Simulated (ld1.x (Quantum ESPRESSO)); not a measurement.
PBE TM dataset for Ra (Z = 88), scalar-relativistic all-electron reference.

```
Element                 : radium (Ra)
Generator               : ld1.x (Quantum ESPRESSO) 7.5
Type                    : norm-conserving Troullier–Martins (Kleinman–Bylander form)
Functional              : PBE
Relativity              : scalar-relativistic
Frozen core             : [Rn]
Valence charge          : 2
Reference configuration : 6d1 7s1 7p0
Partial waves           : 7p (bound, empty): rc 4.20 bohr; 6d (bound): rc 4.20 bohr; 7s (bound): rc 3.90 bohr
Local potential         : the s channel
Core correction         : a·sin(br)/r model core, default radius (core density twice the valence density)
```

All-electron outer shells of the reference configuration (PBE, scalar-relativistic, ld1.x):

```
shell  level (eV)  outermost node (bohr)  outermost maximum (bohr)
   6s      -34.49                   0.86                      1.53
   6p      -16.17                   0.98                      1.84
   7s       -3.12                   2.00                      4.10
   6d       -1.13                   1.22                      3.07
   7p       -0.98                   2.58                      5.96
```

(1) Estimate the cutoffs (Ry, on a coarse ladder) from which the occupation-weighted sum of valence levels, in a spherical-Bessel basis at the reference potential, stays within 10 and 1 mRy of its value at 400 Ry.

(2) Does the potential have ghost states?

(3) Tests: 6d0 7s2 7p0; 6d0 7s1 7p0; 6d0 7s1.5 7p0; 6d0.5 7s1.5 7p0; 6d0 7s0 7p1; 6d1 7s0 7p0; 6d0 7s0 7p2. Which has the largest error in its energy relative to the reference configuration, and how large is it?

## Answers

(1) 6 Ry and 8 Ry.

(2) No extra level below or beside the all-electron valence levels (p, d, s, f tested).

(3) 6d0 7s0 7p2, with -64 meV (all-electron minus pseudo) on +2.83 eV.

Time and hardware: the run behind this took 9.2 s (wall time) on one thread (processor not recorded).
